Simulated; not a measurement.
CCl3, charge -1, singlet, at a GFN2-xTB geometry (a gas-phase anion, which may not be bound at this level). Base run: the program with B3LYP/def2-SVP.

Input for the program:
Input:
```yaml
crystal:
  periodic: [false, false, false]
  atoms:
    - {symbol: C, position_ang: [-0.01109338, -0.01005188, 0.65819826]}
    - {symbol: Cl, position_ang: [0.00076126, 1.66832402, -0.05198398]}
    - {symbol: Cl, position_ang: [1.44532711, -0.83228868, -0.06582593]}
    - {symbol: Cl, position_ang: [-1.44217306, -0.83248762, -0.11449536]}
basis:
  gaussian:
    orbitals: def2-SVP
hamiltonian:
  xc: b3lyp
total_charge: -1
```

The bond that is stretched is that between atoms 3 and 1. A test that says stable can miss a lower solution.

Variants of this job, named by their change:

```
change                                                           ΔE vs base (mEh)  <S^2>            stability test says
---------------------------------------------------------------  ----------------  -----  -----------------------------
base                                                                        0.000  0.000  minimum (restricted orbitals)
spin_polarized = on; lower_state_search = off                               0.000  0.000       undecided (no full test)
spin_polarized = on; lower_state_search = standard                          0.000  0.000                        minimum
bond × 1.25                                                                 2.497  0.000  minimum (restricted orbitals)
spin_polarized = on; lower_state_search = off; bond × 1.25                  2.497  0.000       undecided (no full test)
spin_polarized = on; lower_state_search = standard; bond × 1.25             2.497  0.000                        minimum
bond × 1.5                                                                 17.952  0.000  minimum (restricted orbitals)
spin_polarized = on; lower_state_search = off; bond × 1.5                  17.952  0.000       undecided (no full test)
spin_polarized = on; lower_state_search = standard; bond × 1.5             17.952  0.000                        minimum
bond × 1.8                                                                 33.260  0.000  minimum (restricted orbitals)
spin_polarized = on; lower_state_search = off; bond × 1.8                  33.260  0.000       undecided (no full test)
spin_polarized = on; lower_state_search = standard; bond × 1.8             32.512  0.177                        minimum
bond × 2.2                                                                 45.055  0.000  minimum (restricted orbitals)
spin_polarized = on; lower_state_search = off; bond × 2.2                  41.457  0.310       undecided (no full test)
spin_polarized = on; lower_state_search = standard; bond × 2.2             41.457  0.310                        minimum
bond × 3.0                                                                 50.961  0.000  minimum (restricted orbitals)
spin_polarized = on; lower_state_search = off; bond × 3.0                  43.802  0.387       undecided (no full test)
spin_polarized = on; lower_state_search = standard; bond × 3.0             43.802  0.387                        minimum
```

A gas-phase anion may not be bound at this level; its values then depend on the basis.

Where a bond breaks into two radicals, a solution with restricted orbitals usually stops being the lowest and lies too high; an unrestricted one lies lower at the price of spin contamination, which <S^2> shows.
